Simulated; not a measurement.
Cost against result

Saddle point of CH6ClNSi, singlet (CH₆ClNSi ([CH3][NH][SiH2][Cl]) → CH₅N ([CH3][NH2]) + SiHCl ([SiH][Cl]) (still joined by a long Si–N bond); bonds formed: N2–H4; bonds broken: Si1–H4; bonds weakened to dative contacts: Si1–N2), PBE0-D4/def2-TZVP structure:

| atom | x (Å) | y (Å) | z (Å) |
| --- | --- | --- | --- |
| Si1 | -0.8996 | 1.3235 | 0.0733 |
| N2 | 0.1282 | -0.0527 | -0.6059 |
| C3 | 0.4052 | -1.2019 | 0.2374 |
| H4 | -1.2535 | -0.0480 | -0.7036 |
| H5 | -0.5556 | 2.3789 | -0.9284 |
| Cl6 | -0.0295 | 2.0055 | 1.8477 |
| H7 | 0.8214 | 0.0914 | -1.3337 |
| H8 | 1.2687 | -1.0260 | 0.8838 |
| H9 | -0.4615 | -1.3691 | 0.8868 |
| H10 | 0.5760 | -2.1018 | -0.3572 |

Barriers are electronic and count from the start structure reached by relaxing down the imaginary mode.

Basis: as named in each row; cores frozen in the correlated methods. B3LYP uses VWN-RPA correlation. Extrapolation: Hartree–Fock as exp(−7.88 √X), correlation as X^−2.97.

Times are rough, for one single point on 4 threads of a shared host (AMD EPYC 9R45).

The estimate by CCSD(T) at an estimated basis limit (MP2 extrapolated from triple and quadruple zeta, plus CCSD(T) − MP2 in triple zeta) is 72.08 kcal/mol.

```json
{"method": "HF", "basis": "STO-3G", "time (s)": "under 1", "barrier (kcal/mol)": "106.45", "method less estimate": "34.37"}
{"method": "PBE-D4", "basis": "STO-3G", "time (s)": "under 1", "barrier (kcal/mol)": "68.71", "method less estimate": "-3.37"}
{"method": "SPW92", "basis": "def2-SVP", "time (s)": "under 1", "barrier (kcal/mol)": "56.19", "method less estimate": "-15.89"}
{"method": "B3LYP-D4", "basis": "6-31G", "time (s)": "under 1", "barrier (kcal/mol)": "59.26", "method less estimate": "-12.82"}
{"method": "PBE-D4", "basis": "def2-SVP", "time (s)": "under 1", "barrier (kcal/mol)": "59.77", "method less estimate": "-12.31"}
{"method": "PBE0-D4", "basis": "def2-SVP", "time (s)": "under 1", "barrier (kcal/mol)": "67.16", "method less estimate": "-4.92"}
{"method": "SPW92", "basis": "def2-TZVPP", "time (s)": "under 1", "barrier (kcal/mol)": "57.73", "method less estimate": "-14.35"}
{"method": "PBE-D4", "basis": "def2-TZVPP", "time (s)": "under 1", "barrier (kcal/mol)": "61.14", "method less estimate": "-10.94"}
{"method": "BLYP-D4", "basis": "def2-TZVPP", "time (s)": "under 1", "barrier (kcal/mol)": "64.30", "method less estimate": "-7.78"}
{"method": "B3LYP-D4", "basis": "def2-TZVPP", "time (s)": "under 1", "barrier (kcal/mol)": "69.93", "method less estimate": "-2.15"}
{"method": "BHLYP-D4", "basis": "def2-TZVPP", "time (s)": "under 1", "barrier (kcal/mol)": "78.33", "method less estimate": "6.25"}
{"method": "CCSD(T)", "basis": "def2-SVP", "time (s)": "1", "barrier (kcal/mol)": "72.42", "method less estimate": "0.34"}
{"method": "PBE0-D4", "basis": "def2-TZVPP", "time (s)": "1", "barrier (kcal/mol)": "68.26", "method less estimate": "-3.82"}
{"method": "CAM-B3LYP-D4", "basis": "def2-TZVPP", "time (s)": "1", "barrier (kcal/mol)": "73.38", "method less estimate": "1.30"}
{"method": "r2SCAN-D4", "basis": "def2-TZVPP", "time (s)": "1", "barrier (kcal/mol)": "67.02", "method less estimate": "-5.06"}
{"method": "wB97M-V", "basis": "def2-SVP", "time (s)": "1", "barrier (kcal/mol)": "70.24", "method less estimate": "-1.85"}
{"method": "r2SCAN0-D4", "basis": "def2-TZVPP", "time (s)": "1", "barrier (kcal/mol)": "71.87", "method less estimate": "-0.22"}
{"method": "RPA on PBE", "basis": "def2-TZVPP", "time (s)": "2", "barrier (kcal/mol)": "69.99", "method less estimate": "-2.09"}
{"method": "B2PLYP", "basis": "def2-TZVPP", "time (s)": "2", "barrier (kcal/mol)": "71.73", "method less estimate": "-0.35"}
{"method": "PBE-QIDH", "basis": "def2-TZVPP", "time (s)": "2", "barrier (kcal/mol)": "73.41", "method less estimate": "1.33"}
{"method": "wB97X-V", "basis": "def2-TZVPP", "time (s)": "2", "barrier (kcal/mol)": "74.14", "method less estimate": "2.06"}
{"method": "B97M-V", "basis": "def2-TZVPP", "time (s)": "2", "barrier (kcal/mol)": "68.24", "method less estimate": "-3.84"}
{"method": "wB97M-V", "basis": "def2-TZVPP", "time (s)": "2", "barrier (kcal/mol)": "71.72", "method less estimate": "-0.36"}
{"method": "MP2", "basis": "def2-QZVPP", "time (s)": "7", "barrier (kcal/mol)": "72.53", "method less estimate": "0.45"}
{"method": "CCSD(T)", "basis": "def2-TZVPP", "time (s)": "21", "barrier (kcal/mol)": "72.16", "method less estimate": "0.08"}
```

All methods are single points on the PBE0-D4 structures.

The T1 diagnostic stays at or below 0.013. The restricted Hartree–Fock reference is unstable towards an unrestricted one at one or more of these structures.

Losses and insertions of silylenes and their heavier kin drive the gas-phase chemistry of silicon and germanium vapour deposition.

Labels in which every atom is bracketed show which atoms are joined, not bond orders.
